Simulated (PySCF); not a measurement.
Someone meant to run MP2/STO-3G in PySCF on thiooxirane (C$_{2}$H$_{4}$S), singlet, geometry from GFN2-xTB.

Here is a job for PySCF.
```python
from pyscf import gto, scf, mp

mol = gto.M(
    atom='''
C     0.01173100   -0.72708757   -0.79850692
S     0.00262325   -0.01384904    0.85337863
C    -0.01656607    0.75261357   -0.77440663
H    -0.88881533   -1.25980956   -1.07214441
H     0.93050588   -1.22493589   -1.07717098
H     0.88233454    1.29402388   -1.03614401
H    -0.93698668    1.25915021
''',
    basis='sto-3g',
    verbose=4,
)

mf = scf.RHF(mol)
mf.kernel()

pt = mp.MP2(mf)
pt.kernel()
print('E(MP2) = %.10f' % pt.e_tot)
```

The log (banner, timings and long lists left out):

```
Traceback (most recent call last):
  File "input.py", line 3, in <module>
  File "site-packages/pyscf/gto/mole.py", line 119, in M
  File "site-packages/pyscf/gto/mole.py", line 2558, in build
  File "site-packages/pyscf/gto/mole.py", line 394, in format_atom
  File "site-packages/pyscf/gto/mole.py", line 394, in <listcomp>
  File "site-packages/pyscf/gto/mole.py", line 372, in str2atm
ValueError: Coordinates error in H    -0.93698668    1.25915021
```

**Question.** What went wrong, and how is it mended?

**Answer.** The z coordinate of atom 7 was lost. The program stops before any SCF cycle: `ValueError: Coordinates error in H    -0.93698668    1.25915021`. Mend: give three coordinates.
```diff
-H    -0.93698668    1.25915021
+H    -0.93698668    1.25915021   -1.03111744
 ''',
```
The mended run converges to -470.41266 Eh.
